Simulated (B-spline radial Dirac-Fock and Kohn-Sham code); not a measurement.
These are calculated numbers from a radial finite-basis atomic code; the model is Dirac-Fock ΔSCF + Breit + QED. Electron correlation is not included.

**Question.** Identify the element and charge state from the binding energies below (tabulated ground configuration; the least bound level is included).

```
level  binding energy (eV)
   2s              17086.8
2p1/2              16390.7
   3s               4312.4
3d5/2               2832.0
4p3/2                870.2
5p3/2                245.4
   5d                168.1
```

**Answer.** Po⁹⁺: Z = 84 with 75 electrons, [Xe] 4f14 5d7.

**Question.** Identify the element and charge state from the binding energies below (tabulated ground configuration; the least bound level is included).

```csv
level,binding energy (eV)
L1,24863.0
L2,24018.1
M1,7656.7
M2,7277.0
N2,2964.5
N5,2340.2
"N6,7",2002.4
```

**Answer.** Pu⁴²⁺: Z = 94 with 52 electrons, [Kr] 4d10 4f6.

**Question.** Identify the element and charge state from the binding energies below (tabulated ground configuration; the least bound level is included).

```
level  binding energy (eV)
2p3/2               5571.3
   3s               1455.3
3p1/2               1295.0
   4s                367.0
4p3/2                288.4
   5s                108.4
   5p                88.79
```

**Answer.** La⁶⁺: Z = 57 with 51 electrons, [Kr] 4d10 5s2 5p3.

**Question.** Identify the element and charge state from the binding energies below (tabulated ground configuration; the least bound level is included).

| level | binding energy (eV) |
| --- | --- |
| K | 95156.5 |
| L1 | 23492.4 |
| L2,3 | 21769.5 |

**Answer.** Tl⁷⁶⁺: Z = 81 with 5 electrons, [He] 2s2 2p1. The hydrogen-like estimate √(E/Ry) = 83.6 for the K level lies 2.6 above Z (screening lowers it, relativity raises it); the outermost level, at 21769.5 eV, points to the charge.

**Question.** Identify the element and charge state from the binding energies below (tabulated ground configuration; the least bound level is included).

```
level  binding energy (eV)
   1s              96243.9
   2s              20015.9
2p3/2              16891.9
   3s               7070.9
3p3/2               6189.7
3d3/2               5726.7
   4s               3449.8
```

**Answer.** Po⁵⁴⁺: Z = 84 with 30 electrons, [Ar] 3d10 4s2. The hydrogen-like estimate √(E/Ry) = 84.1 for the K level lies 0.1 above Z (screening lowers it, relativity raises it); the outermost level, at 3449.8 eV, points to the charge.
